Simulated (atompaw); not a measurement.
**Reading a pseudo-wave (americium (Am))**

Columns: radius, all-electron u(r) and pseudo u(r) of the 6p shell (level -48.98 eV) of americium in the configuration [Xe] 4f14 5d10 5f6 6s2 6p6 6d0 7s0 7p0; LDA (PW92), scalar-relativistic, PAW (atompaw) scheme, atompaw 4.2.0.5.

```
r (bohr)  all-electron  pseudo
   0.115       -0.2254  0.0142
   0.231        0.3094  0.0564
   0.346        0.1029  0.1230
   0.462       -0.3385  0.2106
   0.577       -0.4895  0.3120
   0.692       -0.3513  0.4213
   0.808       -0.0659  0.5325
   0.923        0.2404  0.6369
   1.038        0.5040  0.7293
   1.154        0.7021  0.8054
   1.269        0.8298  0.8602
   1.385        0.8984  0.8925
   1.500        0.9194  0.9017
   1.615        0.9056  0.8891
   1.731        0.8673  0.8570
   1.846        0.8136  0.8098
   1.962        0.7503  0.7508
   2.077        0.6833  0.6855
   2.192        0.6157  0.6177
   2.308        0.5492  0.5503
   2.423        0.4867  0.4869
   2.538        0.4284  0.4284
   2.654        0.3745  0.3745
   2.769        0.3260  0.3260
   2.885        0.2823  0.2823
   3.000        0.2437  0.2437
```

**Question.** How many radial nodes do the two functions have?

**Answer.** The all-electron 6p function has n − l − 1 = 4 (the table is too coarse to show those close to the nucleus); the pseudo-wave has 0, since the states of the same l below it are removed with the core.

**Question.** At about which radius was the pseudo-wave matched?

**Answer.** 2.55 bohr. The columns agree to 0.0005 from 2.42 bohr on; several derivatives are matched, so the curves merge somewhat inside the radius.

**Question.** Where does each function peak?

**Answer.** Outermost all-electron maximum near 1.50 bohr, pseudo maximum near 1.50 bohr (to the table’s step).

**Question.** Is the pseudo-wave norm-conserving?

**Answer.** No, it belongs to a PAW set: the norm inside the radius is not constrained, and the difference is carried by the augmentation charge.

Cost: the atompaw run behind this took 11 s (wall time) on one thread (processor not recorded).
